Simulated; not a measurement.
CH₇N₂Si (`C[Si](N)N`) radical. The species carries charge 0 and has multiplicity 2.

Cartesian coordinates in Å:
```
C 0.638 1.357 0.502
Si 0.152 -0.459 0.427
N -1.565 -0.473 0.246
N 0.742 -1.360 -0.907
H 1.723 1.461 0.567
H 0.201 1.849 1.375
H 0.294 1.874 -0.400
H -2.044 -1.357 0.180
H -2.123 0.202 0.744
H 0.343 -1.286 -1.830
H 1.640 -1.809 -0.903
```

(1) What are the harmonic wavenumbers in cm⁻¹ at PBE0-D4/def2-TZVP (finite differences of forces, unscaled)? (Estimate.)

(2) Is this a minimum?

(3) Give the ideal-gas thermochemistry at 298.15 K and 1 bar (rigid rotor, harmonic oscillator; point group C1, symmetry number 1).

(4) And at 400, 500, 600, 800 and 1000 K?

(5) Rotational constants (cm⁻¹)?

## Answers

(1) The calculation gave: 140, 165, 212, 220, 261, 287, 373, 462, 649, 715, 746, 795, 830, 867, 911, 1253, 1440, 1447, 1560, 1579, 3035, 3120, 3140, 3592, 3595, 3690, 3717.

(2) Yes, all 27 modes are real.

(3) Zero-point energy 232.1 kJ/mol; H(298) − E = 253.8 kJ/mol; entropy 341.2 J/(mol·K), of which translation 162.7, rotation 105.9, vibration 66.7, electronic 5.8; G(298) − E = 152.1 kJ/mol.

(4) 
```
T (K)  H − E (kJ/mol)  S (J/mol/K)  G − E (kJ/mol)
  400           266.3        377.1           115.4
  500           280.2        408.2            76.1
  600           295.5        436.0            33.9
  800           329.2        484.3           -58.3
 1000           366.0        525.3          -159.3
```

(5) 0.2243, 0.1871, 0.1148.

Wall-clock times of runs on this molecule (11 atoms): PBE0-D4/def2-TZVP relaxation, 34 s; PBE0-D4/def2-TZVP vibrational analysis, 1.9 min. They ran on 4 threads of Arm Neoverse V2. The hosts were shared with other jobs. The program was a development build.
